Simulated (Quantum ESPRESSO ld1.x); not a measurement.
Results of a calculation; reference values are marked as such.
Isoelectronic series with 84 electrons, each ion in its NIST ground configuration. Code: ld1.x of Quantum ESPRESSO 7.5. Model: non-relativistic Kohn-Sham, PBEsol, spin-unpolarised, spherical densities, point nucleus. Total energies (hartree) and screening constants sigma, defined by e = -(Z - sigma)^2 / (2 n^2) hartree (* marks an orbital that is empty in some or all of the ions):

[
 {"ion": "Po", "configuration": "[Hg] 6p4", "E (hartree)": "-20675.544", "6p*": "80.085", "6s": "78.081"},
 {"ion": "At+", "configuration": "[Hg] 6p4", "E (hartree)": "-21265.516", "6p*": "78.809", "6s": "77.166"},
 {"ion": "Rn2+", "configuration": "[Hg] 6p4", "E (hartree)": "-21864.580", "6p*": "77.911", "6s": "76.421"},
 {"ion": "Fr3+", "configuration": "[Hg] 6p4", "E (hartree)": "-22472.707", "6p*": "77.200", "6s": "75.796"},
 {"ion": "Ra4+", "configuration": "[Hg] 6p4", "E (hartree)": "-23089.877", "6p*": "76.608", "6s": "75.256"},
 {"ion": "Ac5+", "configuration": "[Hg] 6p4", "E (hartree)": "-23716.071", "6p*": "76.098", "6s": "74.781"},
 {"ion": "Th6+", "configuration": "[Hg] 6p4", "E (hartree)": "-24351.278", "6p*": "75.651", "6s": "74.359"},
 {"ion": "Pa7+", "configuration": "[Hg] 6p4", "E (hartree)": "-24995.485", "6p*": "75.252", "6s": "73.977"},
 {"ion": "U8+", "configuration": "[Hg] 6p4", "E (hartree)": "-25648.684", "6p*": "74.892", "6s": "73.631"},
 {"ion": "Np9+", "configuration": "[Hg] 5f1 6p3", "E (hartree)": "-26311.006", "6p*": "74.708", "6s": "73.465"},
 {"ion": "Pu10+", "configuration": "[Hg] 5f2 6p2", "E (hartree)": "-26982.625", "6p*": "74.556", "6s": "73.326"},
 {"ion": "Am11+", "configuration": "[Hg] 5f2 6p2", "E (hartree)": "-27663.177", "6p*": "74.281", "6s": "73.056"},
 {"ion": "Cm12+", "configuration": "[Hg] 5f2 6p2", "E (hartree)": "-28352.724", "6p*": "74.026", "6s": "72.804"},
 {"ion": "Bk13+", "configuration": "[Hg] 5f2 6p2", "E (hartree)": "-29051.263", "6p*": "73.787", "6s": "72.568"},
 {"ion": "Cf14+", "configuration": "[Hg] 5f3 6p1", "E (hartree)": "-29759.885", "6p*": "73.717", "6s": "72.504"},
 {"ion": "Es15+", "configuration": "[Hg] 5f4", "E (hartree)": "-30477.920", "6p*": "73.665", "6s": "72.457"}
]

Timing: 16 timed runs behind this took 0.74 to 1.4 s of wall time each (median 1.2 s), on one thread (processor not recorded).
